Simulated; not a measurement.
`CCC([SiH3])Cl` + `[OH][SnH3]` → `[SiH3][O][SnH3]` + `CCCCl` at 298.15 K and 1 bar (ligand exchange at the Si–C bond).

Computed with an electronic-structure code on PBE0-D4/def2-TZVP structures; ΔE is electronic, products minus reactants. CBS: MP2 limit from def2 TZ/QZ plus the TZ coupled-cluster correction, frozen cores. Elements past krypton have def2 core potentials. For Sn outer-core shells are correlated without core-valence functions, which leaves a few kJ/mol of doubt a bond. One conformer a species, not always the lowest.

```tsv
species	CCSD(T)/CBS energy (Eh)	H − E (kJ/mol)	S (J/(mol·K))
`CCC([SiH3])Cl`	-868.43348	310.4	356.5
`[OH][SnH3]`	-291.59405	101.0	287.4
`[SiH3][O][SnH3]`	-581.91447	149.5	366.8
`CCCCl`	-578.15785	266.4	304.8
```

H − E and S are ideal-gas, rigid-rotor, harmonic terms from PBE0-D4/def2-TZVP, for one conformer and one mirror image of each species. 1 Eh = 2625.50 kJ/mol, R = 8.31446 J/(mol·K).

Problem. By hand: ΔE, ΔH, ΔS and ΔG.

Solution. ΔE = (-581.91447) + (-578.15785) − (-868.43348) − (-291.59405) = -0.04479 Eh = -117.6 kJ/mol. Δ(H − E) = 149.5 + 266.4 − 310.4 − 101.0 = 4.5, so ΔH = -113.1 kJ/mol. ΔS = 366.8 + 304.8 − 356.5 − 287.4 = 27.7 J/(mol·K). ΔG = -113.1 − 298.15 × (27.7)/1000 = -121.4 kJ/mol.

Problem. By hand: the equilibrium constant, and the temperature at which ΔG would vanish if ΔH and ΔS stayed fixed.

Solution. log₁₀ K = −ΔG/(RT ln 10) = 21.3. ΔH and −TΔS have one sign here, so there is no such temperature.

ΔH outweighs TΔS. A doubt of 5 kJ/mol in ΔE shifts log₁₀ K by 0.9 here. Other conformers and mirror images would add mixing entropy, several J/(mol·K) or more a flexible species. Modes under 60 cm⁻¹, often nearly free rotors, make the harmonic entropy too high. These are equilibria of isolated gas molecules and say nothing of rates. Largest T1 diagnostic: 0.014 (customary marks: 0.02 for closed shells, 0.045 for open ones).

Wall-clock times of runs on species here (6 to 14 atoms): PBE0-D4/def2-TZVP relaxation (4 runs), 5.5 to 30 s each; PBE0-D4/def2-TZVP vibrational analysis (4 runs), 21 s to 4 min each. They ran on 2 to 4 threads of Arm Neoverse V1 or Arm Neoverse V2 (where recorded). Some hosts were shared, and the program was a development build.
